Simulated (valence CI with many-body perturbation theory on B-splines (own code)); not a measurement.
The numbers below are computed, except where a source is named.
## Bh83+: input, log and results

Method: configuration interaction combined with many-body perturbation theory (CI+MBPT): six valence electrons over a frozen Dirac-Fock core [Ar], radial functions for each j: 7 s, 7 p, 8 d, 6 f, 4 g, 1 h, with the one-electron correlation potential Σ1 (screened to all orders), the two-electron term Σ2, the three-electron term Σ3, Breit, model QED; selected single and double excitations, second order for the rest, scaled by the run's own slope (own B-spline code, finite nucleus).

Command, and the settings that its task file holds:

```sh
python run_cv.py task.json out
```

```
atom Bh  Z=107  mass_number=270  rms_radius_fm=5.9733
core [Ar]
valence 3d6
avg = 1
basis = M
breit = 1
cap = 60000
capref = 1200
cscale = 1
de = 0.0
dress = 0
eps = 2e-08
extrap = 1
h = 0.27
hh = 1
l2 = 3
lcore = 6
maxit = 60
n2 = 5
natural = 1
nlev = 35
nno = [4, 4, 5, 4, 3, 1]
nroot = 26
nsp = [3, 3, 3, 2, 1, 0]
pt2 = 1
qed = 1
rpa = 1
s1 = 1
s2 = 1
s3 = 1
screen = 1
tol = 2e-05
whole = 1
```

It took 2.9 min on 1 thread of Intel(R) Xeon(R) Processor @ 2.30GHz, with other jobs on the host.

Log. The first blocks belong to the next ion, which gives the ionisation energy. Fields: 2J, parity (1 odd), roots, reference size, generating configurations, candidates as configurations/state functions, variational space P, stored matrix elements, Davidson steps; e2 is the range of second-order energies in hartree. The first line gives the box (bohr), its intervals, the orbitals and the steps of their self-consistent field. Window is the range of levels sought, series limit the energy at which the first omitted orbital would enter, core excitation an estimate of the first excitation out of the core, left out the lowest levels not solved, and shifts from estimates the range by which levels moved from their first estimate, all in cm⁻¹.

```
rmax 1.4 intervals 53 orbitals 59 references ['3d6', '3d5 4s', '3d5 4p'] scf 3 t 0.9
2J=5 par=0 roots 2 ref 81 generators 3 cand 3453/45011 P 582/5976 nnz 9.6e+06 it 4
2J=5 par=0 roots 2 ref 81 generators 4 cand 2889/39116 P 2036/26269 nnz 1.6e+08 it 5
   second order: generators 4 cand 1435/18823 e2 -0.00009 -0.00001
reference levels 654, estimated 15, window 3469684 1/cm; series limit 72028478, core excitation 4337105
2J=8 par=0 roots 3 ref 77 generators 3 cand 3875/75092 P 612/11980 nnz 3.6e+07 it 5
2J=8 par=0 roots 3 ref 77 generators 4 cand 3420/65687 P 1478/29116 nnz 1.9e+08 it 5
   second order: generators 5 cand 5062/187983 e2 -0.00180 -0.00103
2J=4 par=0 roots 3 ref 86 generators 3 cand 3957/64527 P 725/11985 nnz 3.6e+07 it 5
2J=4 par=0 roots 3 ref 86 generators 3 cand 3413/55118 P 1763/29405 nnz 1.9e+08 it 5
   second order: generators 5 cand 4898/156550 e2 -0.00123 -0.00063
2J=0 par=0 roots 2 ref 26 generators 3 cand 3082/13847 P 2140/10914 nnz 2.4e+07 it 4
2J=0 par=0 roots 2 ref 26 generators 3 cand 1505/5449 P 2535/13101 nnz 3.3e+07 it 4
   second order: generators 5 cand 5183/47052 e2 -0.00003 -0.00003
2J=6 par=0 roots 3 ref 88 generators 2 cand 3387/74270 P 447/11997 nnz 3.9e+07 it 5
2J=6 par=0 roots 3 ref 88 generators 2 cand 3051/64859 P 1081/28034 nnz 1.8e+08 it 7
   second order: generators 3 cand 2417/48822 e2 -0.00145 -0.00135
2J=12 par=0 roots 1 ref 31 generators 1 cand 2423/48321 P 619/11951 nnz 3.9e+07 it 4
2J=12 par=0 roots 1 ref 31 generators 2 cand 2738/42885 P 1479/27668 nnz 1.8e+08 it 5
   second order: generators 2 cand 1878/27168 e2 -0.00037 -0.00037
2J=2 par=0 roots 2 ref 60 generators 2 cand 3317/42269 P 775/11996 nnz 3.4e+07 it 5
2J=2 par=0 roots 2 ref 60 generators 3 cand 2701/32828 P 1985/30368 nnz 1.9e+08 it 5
   second order: generators 4 cand 4031/117309 e2 -0.00007 -0.00007
2J=10 par=0 roots 1 ref 52 generators 1 cand 2492/60617 P 478/11929 nnz 4e+07 it 4
2J=10 par=0 roots 1 ref 52 generators 1 cand 2136/51237 P 1159/27404 nnz 1.8e+08 it 5
   second order: generators 2 cand 2296/40846 e2 -0.00095 -0.00095
left out: unestimated 6325116, estimated none, shifts from estimates -473 to 496
operators 1.2
```

The Davidson iterations converged.

The last digits are not significant, and no measured levels were compared; by estimate large intervals hold to a few tenths of a per cent, small ones and those within an open d or f shell to about a per cent. Among the levels kept, up to 360 cm⁻¹ of a level comes from second order outside the variational space, and about a tenth of that is noise between levels of different J, which matters for small intervals. The list stops below the first excitations out of the core. Only levels of the ground parity were solved; by the run's estimate the other parity begins above the list, which can be wrong where configurations are misplaced.

- Valence energy: -2776.872 hartree
- Ionisation energy: 11775 eV (NIST: 11780 ± 190 eV (theoretical))
- Reference configurations for the orbitals: 3d6, 3d5 4s, 3d5 4p
- Radial orbitals: 59
- Box radius: 1.364 bohr
- Largest variational space: 30368
- Lowest levels: (3d3/2^4 3d5/2^2) J=4 0.00, (3d3/2^4 3d5/2^2) J=2 14.78, (3d3/2^4 3d5/2^2) J=0 49.72, (3d3/2^3 3d5/2^3) J=4 387.96, (3d3/2^3 3d5/2^3) J=3 [a] 389.21, (3d3/2^3 3d5/2^3) J=6 396.49, (3d3/2^3 3d5/2^3) J=1 398.31, (3d3/2^3 3d5/2^3) J=5 398.36, (3d3/2^3 3d5/2^3) J=2 413.14, (3d3/2^3 3d5/2^3) J=3 [b] 414.98, (3d3/2^3 3d5/2^3) J=0 428.38 eV

Levels are named by their leading jj configuration (3d3/2^4 stands for four electrons in 3d with j = 3/2), which in mixed levels can hold well under half, so a name can repeat and another be missing. Letters in brackets count levels of one name in rising energy.
